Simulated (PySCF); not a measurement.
A geometry optimisation on `C=N[SiH2]Br`.

Method: PBE0-D3(BJ)/def2-SVP geometry optimisation, gas phase (PySCF 2.14.0). Start geometry: GFN2-xTB. A driver script takes a list of jobs; this job's settings line and coordinates (Å) are shown.

Input:
```
{"job": {"xc": "PBE0", "basis": "def2-SVP", "d3": "d3bj", "grid": 1, "maxiter": 30, "shake": 0.01, "kind": "geom"}, "charge": 0, "multiplicity": 1}
C      1.602570     0.095500    -0.230580
N      0.388670    -0.035940    -0.579710
Si    -1.125990    -0.261140     0.207580
Br    -2.271370     1.446650    -0.538590
H      2.338250     0.243260    -1.012450
H      1.932800     0.141070     0.797390
H     -1.180510    -0.178370     1.668840
H     -1.629280    -1.470160    -0.364940
```

Output:
```
step   0  E = -2957.93295486  max force = 0.035161
step   1  E = -2957.93870554  max force = 0.005488
step   2  E = -2957.93877124  max force = 0.012345
step   3  E = -2957.93934931  max force = 0.004841
step   4  E = -2957.93953484  max force = 0.001838
step   5  E = -2957.93955739  max force = 0.002464
step   6  E = -2957.93959896  max force = 0.000813
step   7  E = -2957.93960940  max force = 0.000619
step   8  E = -2957.93958360  max force = 0.002716
step   9  E = -2957.93959005  max force = 0.002200
step  10  E = -2957.93960980  max force = 0.000851
step  11  E = -2957.93962024  max force = 0.000379
optimisation converged
```

Energies in Eh; «max force» is the largest Cartesian gradient component in Eh/bohr.

Question: Give the first gradient maximum in eV/Å.

Answer: With 1 Eh/bohr = 51.422 eV/Å, 1.808 eV/Å.

In short: final energy -2957.93962 Eh after 11 steps; dipole 2.49 D.

Hardware: one thread, Intel Xeon Platinum 8175M at 2.50 GHz (x86_64), shared host with 32 logical CPUs at a one-minute load of 3.5. Cost: 50 s, 0.41 GiB resident at most.
Labels such as C1 count atoms from 1, the log's own numbers from 0.
